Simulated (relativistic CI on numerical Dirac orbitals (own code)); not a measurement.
**Electric-dipole transitions in Ra19+**

These numbers are calculated, not measured: Dirac-Coulomb-Breit CI, KLI orbitals optimised for each configuration, a model potential for QED, unscaled Slater integrals (own radial code, finite nucleus).

Configurations in the expansion (outside the closed core [Kr] 4d10): 4f¹⁴5s²5p⁶5d, 4f¹⁴5s²5p⁶5f, 4f¹⁴5s²5p⁵5d², 4f¹⁴5s²5p⁶6s, 4f¹⁴5s5p⁶5d², 4f¹⁴5s²5p⁶5g, 4f¹⁴5s²5p⁵5d5f, 4f¹⁴5s²5p⁶6p, 4f¹⁴5s²5p⁶6d, 4f¹⁴5s5p⁶5d5f, 4f¹⁴5s²5p⁵5d5g, 4f¹⁴5s²5p⁵5d6s, 4f¹⁴5s²5p⁶7s, 4f¹⁴5s²5p⁶6f, 4f¹⁴5s5p⁶5d5g, 4f¹⁴5s²5p⁶7p, 4f¹⁴5s²5p⁵5d6p, 4f¹³5s²5p⁶5d², 4f¹⁴5s²5p⁶7d, 4f¹⁴5s²5p⁶8s, 4f¹⁴5p⁶5d³, 4f¹⁴5p⁵5d⁴, 4f¹⁴5p⁵5d³5f, 4f¹⁴5p⁶5d5f², 4f¹⁴5p⁶5f³, 4f¹⁴5p⁵5d²5f², 4f¹⁴5p⁶5f²6s, 4f¹⁴5p⁶5f²5g, 4f¹⁴5p⁵5d5f³. Double excitations out of closed p, d and f shells are left out; levels of such configurations are missing from the list, as are those of other unlisted configurations, and high levels can miss mixing partners. These lack a partner that the ground configuration has and come out too high: 4f¹⁴5s²5p⁵5d5g, 4f¹⁴5s²5p⁵5d6s, 4f¹⁴5s²5p⁵5d6p, 4f¹³5s²5p⁶5d², 4f¹⁴5s²5p⁶6p.

```
λ vac (Å)                       Lower                        Upper   A (s⁻¹)  log gf  S velocity/length
   83.875      4f¹⁴5s²5p⁶5d ²D3/2 [1]    4f¹⁴5s²5p⁵5d² ²D°3/2 [45]  1.91e+12    0.91               0.69
   85.070      4f¹⁴5s²5p⁶5d ²D5/2 [2]    4f¹⁴5s²5p⁵5d² ²P°3/2 [51]  1.33e+12    0.76               0.80
   85.203      4f¹⁴5s²5p⁶5d ²D5/2 [2]    4f¹⁴5s²5p⁵5d² ²F°7/2 [50]  1.49e+12    1.11               0.73
   85.709      4f¹⁴5s²5p⁶5d ²D5/2 [2]    4f¹⁴5s²5p⁵5d² ²D°5/2 [49]  1.67e+12    1.04               0.68
   91.401      4f¹⁴5s²5p⁶5d ²D3/2 [1]    4f¹⁴5s²5p⁵5d² ²F°5/2 [36]  9.07e+11    0.83               0.74
   98.175    4f¹⁴5s²5p⁵5d² ⁴D°1/2 [3]   4f¹⁴5s²5p⁵5d5f ⁴F3/2 [121]  6.36e+11    0.57               0.73
   103.57      4f¹⁴5s²5p⁶5d ²D3/2 [1]     4f¹⁴5s²5p⁶5f ²F°5/2 [34]  6.83e+11    0.82               0.83
   103.83    4f¹⁴5s²5p⁵5d² ⁴G°7/2 [6]   4f¹⁴5s²5p⁵5d5f ²G9/2 [106]  3.74e+11    0.78               0.91
   104.03    4f¹⁴5s²5p⁵5d² ⁴F°5/2 [5]    4f¹⁴5s²5p⁵5d5f ²G7/2 [98]  3.37e+11    0.64               0.87
   104.07    4f¹⁴5s²5p⁵5d² ⁴G°7/2 [6]   4f¹⁴5s²5p⁵5d5f ⁴F9/2 [103]  2.78e+11    0.66               0.92
   105.06    4f¹⁴5s²5p⁵5d² ⁴G°9/2 [9]  4f¹⁴5s²5p⁵5d5f ⁴H11/2 [119]  5.53e+11    1.04               0.90
   105.08   4f¹⁴5s²5p⁵5d² ²G°9/2 [25]  4f¹⁴5s²5p⁵5d5f ²H11/2 [163]  7.36e+11    1.17               0.82
   105.77  4f¹⁴5s²5p⁵5d² ²H°11/2 [21]  4f¹⁴5s²5p⁵5d5f ²I13/2 [150]  8.13e+11    1.28               0.86
   105.98  4f¹⁴5s²5p⁵5d² ⁴G°11/2 [13]  4f¹⁴5s²5p⁵5d5f ⁴H13/2 [124]  6.49e+11    1.18               0.90
   105.99   4f¹⁴5s²5p⁵5d² ²G°7/2 [14]   4f¹⁴5s²5p⁵5d5f ²H9/2 [129]  5.15e+11    0.94               0.90
   106.13   4f¹⁴5s²5p⁵5d² ²F°7/2 [50]   4f¹⁴5s²5p⁵5d5f ²G9/2 [330]  1.32e+12    1.35               0.83
   106.83   4f¹⁴5s²5p⁵5d² ²G°9/2 [19]  4f¹⁴5s²5p⁵5d5f ⁴G11/2 [142]  5.89e+11    1.08               0.86
   111.00      4f¹⁴5s²5p⁶5d ²D5/2 [2]     4f¹⁴5s²5p⁶5f ²F°7/2 [33]  4.66e+11    0.84               0.86
   114.21    4f¹⁴5s²5p⁶5f ²F°7/2 [33]   4f¹⁴5s²5p⁵5d5f ²H9/2 [175]  8.57e+11    1.22               0.75
   114.37      4f¹⁴5s²5p⁶5d ²D5/2 [2]    4f¹⁴5s²5p⁵5d² ²D°5/2 [32]  4.77e+11    0.75               0.61
```

Terms are leading LS components. Brackets give the number of a level in order of energy, since labels repeat. The list gives strong lines, with weight on those to low levels, among the lowest 400 of 7117 levels, so that lines to higher ones, which can be the strongest, are missing. Levels whose partners in the same complex of configurations lie outside the list can be far off, and so can their lines. Rates are taken at the computed energies, electric ones in the length gauge. A velocity-to-length ratio far from 1 marks an uncertain rate.

At this charge energies of transitions that change n are usually good to better than 1 %, and those within a shell (Δn = 0) to a few per cent.

LS names give the leading component of a level, which can be under half, so a name can repeat, a term be missing and a line seem to break the LS rules.

Time and hardware: the run behind this took 12 s (wall time) on one thread of Arm Neoverse V2. The host was shared with other jobs, which can slow a run.
